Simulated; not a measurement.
Results of a calculation; reference values are marked as such.
Fl I, 114 electrons, occupied as [Rn] 5f14 6d10 7s1 7p2 7d1 (a chosen configuration; the ground configuration is not known).

Code: a radial shooting solver on a logarithmic mesh with Libxc functionals. Model: scalar-relativistic Kohn-Sham, r2SCAN, spin-polarised, spherical densities, finite nucleus; open shells are filled with parallel spins first (spin-orbit coupling, left out, can overturn this in heavy ions); meta-GGA in the generalised Kohn-Sham scheme; Fermi nuclear charge, rms radius 6.1 fm (estimated from 0.836 A^(1/3) + 0.57 fm).

Energy parts (Ry):
| part | energy |
|---|---|
| total | -98473.3597 |
| kinetic | 132486.4507 |
| electron-nucleus | -264310.1842 |
| Hartree | 34761.1296 |
| exchange-correlation | -1410.7557 |

Orbitals (lengths in bohr, moments of r in powers of bohr; <r^-3> diverges for s and p1/2):
orbital,occ.,eigenvalue (Ry),<r^-3>,<r^2>
1s up,1,-14849.14,-,0.0001318
1s down,1,-14849.13,-,0.0001318
2s up,1,-3054.377,-,0.001910
2s down,1,-3054.377,-,0.001910
2p up,3,-2263.647,126800,0.002035
2p down,3,-2263.646,126800,0.002035
3s up,1,-824.2476,-,0.01248
3s down,1,-824.2457,-,0.01248
3p up,3,-613.4696,33710,0.01525
3p down,3,-613.4677,33710,0.01525
3d up,5,-490.0410,2865,0.01311
3d down,5,-490.0395,2865,0.01311
4s up,1,-238.7543,-,0.05571
4s down,1,-238.7508,-,0.05571
4p up,3,-170.5190,9883,0.07142
4p down,3,-170.5153,9883,0.07141
4d up,5,-123.4083,795.0,0.07724
4d down,5,-123.4045,795.0,0.07723
4f up,7,-80.40247,186.1,0.06958
4f down,7,-80.39896,186.1,0.06958
5s up,1,-63.55585,-,0.2149
5s down,1,-63.55039,-,0.2149
5p up,3,-40.91783,2826,0.2903
5p down,3,-40.91266,2827,0.2902
5d up,5,-23.60569,203.5,0.3701
5d down,5,-23.59823,203.5,0.3701
5f up,7,-7.78881,35.85,0.5240
5f down,7,-7.77948,35.86,0.5238
6s up,1,-12.53830,-,0.8745
6s down,1,-12.52742,-,0.8750
6p up,3,-6.27136,590.0,1.376
6p down,3,-6.26357,591.3,1.367
6d up,5,-1.74647,26.31,2.716
6d down,5,-1.68375,27.64,2.568
7s up,1,-1.61843,-,5.104
7s down,0,-1.41986,-,4.838
7p up,2,-0.57254,60.03,10.81
7p down,0,-0.34673,55.46,11.65
7d up,1,-0.05143,0.4108,91.03

The highest occupied level is 7d up at -0.700 eV. The configuration is held as typed, so some empty levels lie below it. The spin density at the nucleus is 2926 e/bohr^3 (1s 8, 2s 9, 3s 5, 4s 2, 5s 7, 6s 30, 7s 2866). Spin moment in Bohr magnetons: 4.

The run behind this took 0.47 s (wall time) on one thread (processor not recorded).
